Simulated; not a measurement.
Species: Th81+. Configuration: [He] 2s2 2p5 (the NIST ground configuration).

Calculated with a radial shooting solver on a logarithmic mesh with Libxc functionals: Dirac Kohn-Sham, PBE, spin-unpolarised, spherical densities, point nucleus; open shells fill j = l - 1/2 first.

Energy parts (Ry):
total: -32779.6290
kinetic: 42460.2090
electron-nucleus: -76685.9757
Hartree: 1777.2177
exchange-correlation: -331.0800

Orbitals (lengths in bohr, moments of r in powers of bohr):
orbital  occ.  eigenvalue (Ry)      <r>  small-component weight
1s1/2       2        -8720.205  0.01407                1.21e-01
2s1/2       2        -2094.084  0.05737                2.94e-02
2p1/2       2        -2052.108  0.04648                2.93e-02
2p3/2       3        -1788.263  0.05598                2.53e-02

The highest occupied level is 2p3/2 at -24331 eV. Summed over all electrons, <r^2> = 0.02532 bohr^2, which gives a Langevin (diamagnetic) susceptibility term of -0.0201 x 10^-6 cm^3/mol.

Cost: the run behind this needed 0.04 s of wall time on one thread (processor not recorded).
